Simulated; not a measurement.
The numbers below are computed, except where a source is named.
All-electron atom: Sm IV in [Xe] 4f4.75 6s0.25 (fractional occupations, a model configuration).

Level of theory: scalar-relativistic Kohn-Sham, TASK exchange with Perdew-Wang LDA correlation, spin-unpolarised, spherical densities, finite nucleus; meta-GGA in the generalised Kohn-Sham scheme; Fermi nuclear charge, rms radius 5.0819 fm (a radial shooting solver on a logarithmic mesh with Libxc functionals).

Energy parts (eV):
| part | energy |
|---|---|
| total | -283657.90 |
| kinetic | 303159.47 |
| electron-nucleus | -688588.43 |
| Hartree | 108097.77 |
| exchange-correlation | -6326.72 |

Orbitals (lengths in bohr, moments of r in powers of bohr; <r^-3> diverges for s and p1/2):
| orbital | occ. | eigenvalue (eV) | <r^-3> | <r^4> |
|---|---|---|---|---|
| 1s | 2 | -46782.42 | - | 1.322e-06 |
| 2s | 2 | -7701.443 | - | 0.0002131 |
| 2p | 6 | -6872.600 | 10160 | 0.0001580 |
| 3s | 2 | -1724.174 | - | 0.008365 |
| 3p | 6 | -1464.076 | 2112 | 0.008751 |
| 3d | 10 | -1110.889 | 285.4 | 0.007067 |
| 4s | 2 | -374.7732 | - | 0.2099 |
| 4p | 6 | -288.4235 | 467.0 | 0.2743 |
| 4d | 10 | -166.3613 | 52.77 | 0.4388 |
| 4f | 4.75 | -34.2210 | 7.011 | 2.405 |
| 5s | 2 | -75.5938 | - | 6.584 |
| 5p | 6 | -53.0625 | 72.13 | 11.13 |
| 6s | 0.25 | -19.3946 | - | 249.2 |

The highest occupied level is 6s at -19.395 eV. The density falls to 0.001 e/bohr^3 at r = 3.49 bohr. The electron density at the nucleus is 5.583e+05 e/bohr^3 (large components only). Summed over all electrons, <r^2> = 38.49 bohr^2, which gives a Langevin (diamagnetic) susceptibility term of -30.5 x 10^-6 cm^3/mol.

The run behind this needed 0.19 s of wall time on one thread (processor not recorded).
